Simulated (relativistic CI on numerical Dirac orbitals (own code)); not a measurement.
**Energy levels of Fr27+**

These numbers are calculated, not measured: Dirac-Coulomb-Breit CI, orbitals from a KLI potential per configuration, model QED, unscaled Slater integrals (own radial code, finite nucleus).

Configurations in the expansion (outside the closed core [Kr]): 4d10 4f14, 4d10 4f13 5s, 4d10 4f12 5s2, 4d10 4f13 5p, 4d10 4f12 5s 5p, 4d10 4f12 5p2, 4d10 4f12 5s 5d, 4d10 4f13 5d, 4d10 4f12 5p 5d, 4d9 4f13 5s2, 4d9 4f14 5s, 4d10 4f13 5f, 4d9 4f13 5s 5p, 4d10 4f13 6s, 4d10 4f12 5d2, 4d10 4f13 6p. Levels of other configurations are missing.

| No. | Configuration | Term | J | E (eV) | % | Next component (%) | Lifetime (s) |
| --- | --- | --- | --- | --- | --- | --- | --- |
| 1 | 4d10 4f14 | 1S | 0 | 0.000 | 100 |  |  |
| 2 | 4d10 4f13 5s | 3F° | 4 | 96.350 | 100 |  |  |
| 3 | 4d10 4f13 5s | 3F° | 3 | 97.142 | 52 | 48 1F° |  |
| 4 | 4d10 4f13 5s | 3F° | 2 | 104.173 | 100 |  | 2.92e-04 |
| 5 | 4d10 4f13 5s | 1F° | 3 | 104.853 | 52 | 48 3F° | 2.43e-04 |
| 6 | 4d10 4f13 5p | 3D | 3 | 154.768 | 59 | 27 3F | 3.18e-11 |
| 7 | 4d10 4f13 5p | 3G | 4 | 155.461 | 44 | 34 1G | 3.03e-11 |
| 8 | 4d10 4f13 5p | 3G | 3 | 162.812 | 76 | 17 1F | 3.05e-11 |
| 9 | 4d10 4f13 5p | 3F | 2 | 163.851 | 41 | 33 1D | 3.02e-11 |
| 10 | 4d10 4f12 5s2 | 3H | 6 | 199.418 | 96 | 3 1I |  |
| 11 | 4d10 4f12 5s2 | 3F | 4 | 201.011 | 60 | 35 1G | 4.56e-06 |
| 12 | 4d10 4f13 5p | 3G | 5 | 205.294 | 100 |  | 4.59e-12 |
| 13 | 4d10 4f13 5p | 1D | 2 | 205.477 | 50 | 49 3D | 4.93e-12 |
| 14 | 4d10 4f12 5s2 | 1D | 2 | 205.691 | 49 | 34 3F | 2.11e-09 |
| 15 | 4d10 4f12 5s2 | 3H | 5 | 206.790 | 99 | 1 4d10 4f12 5p2 3H | 5.55e-05 |
| 16 | 4d10 4f13 5p | 1F | 3 | 206.807 | 43 | 37 3D | 4.65e-12 |
| 17 | 4d10 4f13 5p | 3F | 4 | 208.128 | 72 | 25 1G | 4.43e-12 |
| 18 | 4d10 4f12 5s2 | 3F | 4 | 208.460 | 34 | 33 3H | 7.97e-09 |
| 19 | 4d10 4f12 5s2 | 3F | 3 | 208.927 | 99 | 1 4d10 4f12 5p2 3F | 2.84e-07 |
| 20 | 4d10 4f13 5p | 3D | 1 | 211.592 | 100 |  | 5.00e-12 |
| 21 | 4d10 4f12 5s2 | 3P | 0 | 213.326 | 76 | 23 1S |  |
| 22 | 4d10 4f12 5s2 | 3P | 2 | 213.348 | 55 | 42 3F | 1.72e-07 |
| 23 | 4d10 4f13 5p | 3G | 4 | 213.735 | 53 | 41 1G | 4.60e-12 |
| 24 | 4d10 4f13 5p | 3F | 2 | 214.753 | 58 | 25 3D | 4.57e-12 |
| 25 | 4d10 4f12 5s2 | 1I | 6 | 214.888 | 96 | 3 3H | 4.51e-04 |
| 26 | 4d10 4f12 5s2 | 3H | 4 | 215.512 | 62 | 33 1G | 3.32e-06 |
| 27 | 4d10 4f13 5p | 3F | 3 | 215.734 | 49 | 27 1F | 4.44e-12 |
| 28 | 4d10 4f12 5s2 | 3P | 1 | 216.526 | 99 | 1 4d10 4f12 5p2 3P | 2.27e-04 |
| 29 | 4d10 4f12 5s2 | 1D | 2 | 220.501 | 49 | 28 3P | 4.18e-07 |
| 30 | 4d10 4f12 5s2 | 1S | 0 | 232.077 | 76 | 23 3P | 4.02e-05 |
| 31 | 4f12(3H) 5s<4H> 5p | 5G° | 6 | 251.023 | 45 | 20 5H° | 1.95e-09 |
| 32 | 4f12(3F) 5s<4F> 5p | 5D° | 4 | 252.814 | 21 | 21 3G° | 4.38e-09 |
| 33 | 4f12(3H) 5s<4H> 5p | 3I° | 7 | 255.478 | 42 | 29 5H° | 9.14e-11 |
| 34 | 4f12(3H) 5s<2H> 5p | 3I° | 6 | 255.528 | 28 | 21 5G° | 1.10e-10 |
| 35 | 4f12(3H) 5s<2H> 5p | 3G° | 5 | 255.841 | 30 | 24 5G° | 9.77e-11 |
| 36 | 4f12(3F) 5s<4F> 5p | 3G° | 5 | 257.107 | 34 | 18 5F° | 9.25e-11 |
| 37 | 4f12(3F) 5s<2F> 5p | 3F° | 3 | 257.218 | 25 | 21 3G° | 9.68e-11 |
| 38 | 4f12(1G) 5s<2G> 5p | 3H° | 4 | 257.287 | 24 | 20 3F° | 9.66e-11 |
| 39 | 4f12(1D) 5s<2D> 5p | 3F° | 2 | 257.567 | 27 | 25 3D° | 1.89e-08 |
| 40 | 4f12(3H) 5s<4H> 5p | 5I° | 5 | 259.076 | 26 | 25 3G° | 6.10e-10 |
| 41 | 4d10 4f12 5s 5p | 3G° | 4 | 260.249 | 23 | 15 5G° | 8.40e-10 |
| 42 | 4f12(3F) 5s<4F> 5p | 5G° | 3 | 260.596 | 39 | 21 5F° | 5.29e-10 |
| 43 | 4f12(1D) 5s<2D> 5p | 3D° | 1 | 261.288 | 47 | 20 5F° | 1.03e-10 |
| 44 | 4f12(1D) 5s<2D> 5p | 3F° | 2 | 261.958 | 24 | 19 3P° | 8.95e-11 |
| 45 | 4f12(1D) 5s<2D> 5p | 3D° | 3 | 262.192 | 25 | 23 3F° | 1.00e-10 |
| 46 | 4d10 4f12 5s 5p | 3G° | 5 | 262.956 | 21 | 21 5G° | 9.97e-11 |
| 47 | 4f12(3H) 5s<4H> 5p | 5I° | 6 | 263.229 | 31 | 24 3I° | 8.96e-11 |
| 48 | 4d10 4f12 5s 5p | 3G° | 4 | 263.916 | 24 | 20 3H° | 9.30e-11 |
| 49 | 4f12(3F) 5s<4F> 5p | 5F° | 2 | 264.237 | 29 | 21 5D° | 2.09e-10 |
| 50 | 4f12(3H) 5s<4H> 5p | 5I° | 4 | 264.704 | 22 | 19 3F° | 9.96e-11 |
| 51 | 4f12(3F) 5s<4F> 5p | 3G° | 5 | 265.004 | 25 | 23 3H° | 9.18e-11 |
| 52 | 4f12(3P) 5s<4P> 5p | 5D° | 0 | 265.123 | 51 | 45 3P° | 1.20e-08 |
| 53 | 4f12(3H) 5s<4H> 5p | 3G° | 3 | 265.423 | 26 | 19 3D° | 9.25e-11 |
| 54 | 4f12(3F) 5s<4F> 5p | 5G° | 4 | 265.517 | 32 | 24 3F° | 9.05e-11 |
| 55 | 4f12(3F) 5s<2F> 5p | 3G° | 3 | 265.560 | 30 | 21 3F° | 8.70e-11 |
| 56 | 4f12(3F) 5s<2F> 5p | 3F° | 2 | 266.675 | 32 | 24 1D° | 1.53e-10 |
| 57 | 4f12(1I) 5s<2I> 5p | 3K° | 6 | 267.076 | 44 | 28 3I° | 4.81e-09 |
| 58 | 4f12(3P) 5s<4P> 5p | 5D° | 1 | 267.622 | 53 | 27 5P° | 4.12e-10 |
| 59 | 4f12(1G) 5s<2G> 5p | 3H° | 4 | 267.803 | 38 | 27 5I° | 6.26e-10 |
| 60 | 4f12(1S) 5s<2S> 5p | 3P° | 1 | 269.256 | 31 | 22 5P° | 9.52e-11 |
| 61 | 4f12(3F) 5s<4F> 5p | 5G° | 2 | 269.764 | 22 | 20 3D° | 9.65e-11 |
| 62 | 4f12(3P) 5s<4P> 5p | 3D° | 3 | 269.809 | 24 | 21 5D° | 9.03e-11 |
| 63 | 4f12(3P) 5s<2P> 5p | 3P° | 1 | 270.549 | 30 | 18 3S° | 1.10e-10 |
| 64 | 4f12(1I) 5s<2I> 5p | 3H° | 6 | 270.716 | 44 | 33 3K° | 1.10e-10 |
| 65 | 4f12(1I) 5s<2I> 5p | 3K° | 7 | 271.397 | 47 | 29 3I° | 8.61e-11 |
| 66 | 4f12(1I) 5s<2I> 5p | 3I° | 5 | 271.831 | 36 | 34 3H° | 8.32e-11 |
| 67 | 4f12(3H) 5s<2H> 5p | 3I° | 5 | 272.195 | 35 | 24 3H° | 8.03e-11 |
| 68 | 4d10 4f12 5s 5p | 3H° | 4 | 272.531 | 21 | 20 3G° | 9.93e-11 |
| 69 | 4f12(3P) 5s<4P> 5p | 5D° | 2 | 272.726 | 35 | 23 3D° | 1.52e-10 |
| 70 | 4f12(3H) 5s<4H> 5p | 3G° | 3 | 272.841 | 40 | 26 5H° | 8.33e-11 |

Energies count from the lowest computed level; ° marks odd parity; lifetimes are radiative, by E1, M1, E2, M2 decay to levels of this space only; some are left blank where a channel outside the calculation adds to the decay or the decay crosses a small, uncertain gap. Percentages are summed over parent terms; the parents shown are those of the largest component, closed shells are left out there, and <> holds an intermediate term.

The mean weight of the leading LS term, summed over parents, in these 70 levels is 48 %, and that of the leading jj configuration (from the same eigenvectors) 92 %, so jj coupling describes them better and the LS labels are nominal.

At this charge transitions that keep the count of f electrons are usually good to a few per cent. Terms inside the open d or f shell come out 10 to 20 % too wide with unscaled integrals. Levels that differ in their count of f electrons can be misplaced by several ten thousand cm⁻¹, since the correlation energy of f electrons is missing or only estimated; rates across such gaps can be off by orders of magnitude.

LS names give the leading component of a level, which can be under half, so a name can repeat, a term be missing and a line seem to break the LS rules.

Time and hardware: the run behind this took 1.8 s of wall time on one thread (processor not recorded).
